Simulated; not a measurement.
The structure below was handed to an optimiser as a first guess. [CH3Si]+, multiplicity 3.

```xyz
5

C     -0.7352     0.0706    -0.0098
Si     0.9661    -0.1012     0.0062
H     -1.4262    -0.7734     0.0240
H     -1.1949     1.0776    -0.0321
H      2.3901    -0.2737     0.0117
```
Charge +1, spin multiplicity 3.

### Question
Where does a relaxation with CAM-B3LYP/def2-TZVP, unrestricted take it?

### Answer
After 14 energy evaluations the energy has fallen by 31.9 kcal/mol and the intended bonds are there, in a shape that is trigonal planar at carbon and now bent at silicon. The end point (Cs): minimum.

Final distances C1–Si2 1.796 Å, C1–H3 1.089 Å, C1–H4 1.085 Å; angles at C1 116, 121, 123°.

At this level the state lies 6.30 kcal/mol above the end found at multiplicity 1, a broken-symmetry unrestricted solution (<S²> = 0.30) with the same H₂C–SiH bonding. At the end point <S²> = 2.00. Bonds are judged by distance (1.2 times the sum of covalent radii, 1.32 for bridging hydrogen, 1.5 where pieces are held stiffly; atoms across a flat four-ring of two O, N, S or halogen bridges, and doubly bridged s-block atoms, are not joined).
